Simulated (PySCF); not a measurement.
**`C1C[SiH2]N[SiH2]1`: 4 charge schemes on one density**

Species: C₂H₉NSi₂.
Z-matrix (Å and degrees, PBE0-D3(BJ)/def2-SVP geometry), rows numbered from 1:
```
C 
C   1  1.5424
Si  2  1.8936  1  108.22
N   3  1.7449  2   98.76  1    27.91
Si  4  1.7449  3  114.77  2    -8.72
H   1  1.1037  2  110.20  3    81.37
H   1  1.1020  2  112.11  3  -160.33
H   2  1.1021  1  112.09  3  -124.77
H   2  1.1037  1  110.21  3   116.93
H   3  1.4980  2  112.89  1   147.31
H   3  1.5006  2  112.67  1   -91.79
H   4  1.0135  3  122.60  2   170.92
H   5  1.4979  1  112.88  2   147.49
H   5  1.5006  1  112.68  2   -91.60
```

Density: PBE0/pcSseg-1 (PySCF); schemes: Mulliken, IAO, Hirshfeld and ESP-fitted. One conformer (not necessarily the lowest) at the PBE0-D3(BJ)/def2-SVP geometry, without solvent, vibrations or thermal averaging.

Question: What partial charge does each atom carry?

Answer: In e:

```csv
atom,environment,Mulliken,IAO,Hirshfeld,ESP-fitted
C1,sp3 carbon bound to silicon,-0.547,-0.537,-0.156,-0.206
C2,sp3 carbon bound to silicon,-0.547,-0.537,-0.156,-0.218
Si3,SiH2 silicon,+0.778,+0.874,+0.364,+0.576
N4,nitrogen bridging silicon atoms,-0.835,-0.927,-0.329,-0.804
Si5,SiH2 silicon,+0.778,+0.874,+0.364,+0.554
H6,methylene hydrogen,+0.151,+0.146,+0.040,+0.078
H7,methylene hydrogen,+0.152,+0.147,+0.039,+0.060
H8,methylene hydrogen,+0.152,+0.147,+0.039,+0.060
H9,methylene hydrogen,+0.151,+0.146,+0.040,+0.081
H10,Si–H hydrogen,-0.112,-0.144,-0.089,-0.145
H11,Si–H hydrogen,-0.113,-0.155,-0.094,-0.140
H12,N–H hydrogen,+0.216,+0.267,+0.119,+0.380
H13,Si–H hydrogen,-0.112,-0.144,-0.089,-0.139
H14,Si–H hydrogen,-0.113,-0.156,-0.094,-0.135
```

Mean size of the charges over all atoms: IAO 0.372 e, Mulliken 0.340 e, ESP-fitted 0.255 e, Hirshfeld 0.144 e. Each set sums to the total charge, 0, to within 0.001 e. The Mulliken scheme counts on each atom the diagonal of the density matrix times the overlap matrix over that atom's basis functions. The IAO scheme projects the occupied orbitals on a minimal set of polarised atomic orbitals and counts the electrons in each atom's part of it.

Lowest charge. All schemes agree: Mulliken N4 (-0.835); IAO N4 (-0.927); Hirshfeld N4 (-0.329); ESP-fitted N4 (-0.804).

Highest charge. All schemes pick atoms of one kind: Mulliken Si3 and Si5 (+0.778); IAO Si3 and Si5 (+0.874); Hirshfeld Si3 and Si5 (+0.364); ESP-fitted Si3 (+0.576).

Question: How many electrons does the Mulliken scheme count on C1?

Answer: Z − q = 6 − (-0.547) = 6.547.

Question: Sum the charges by element, for elements with more than one atom.

Answer: 
```json
{"element": "C", "atoms": "2", "Mulliken": "-1.094", "IAO": "-1.074", "Hirshfeld": "-0.312", "ESP-fitted": "-0.425"}
{"element": "Si", "atoms": "2", "Mulliken": "+1.557", "IAO": "+1.748", "Hirshfeld": "+0.729", "ESP-fitted": "+1.130"}
{"element": "H", "atoms": "9", "Mulliken": "+0.372", "IAO": "+0.253", "Hirshfeld": "-0.088", "ESP-fitted": "+0.098"}
```

Question: How closely do the schemes follow one another over all atoms?

Answer: Correlation coefficient and root-mean-square difference: Mulliken with IAO 1.00, 0.050 e; IAO with Hirshfeld 0.99, 0.299 e; Mulliken with Hirshfeld 0.97, 0.263 e; Hirshfeld with ESP-fitted 0.97, 0.168 e; IAO with ESP-fitted 0.96, 0.180 e; Mulliken with ESP-fitted 0.94, 0.163 e.

The PBE0/pcSseg-1 NMR shielding run behind this (14 atoms in its input) took 16 s of wall time on one thread (processor not recorded).
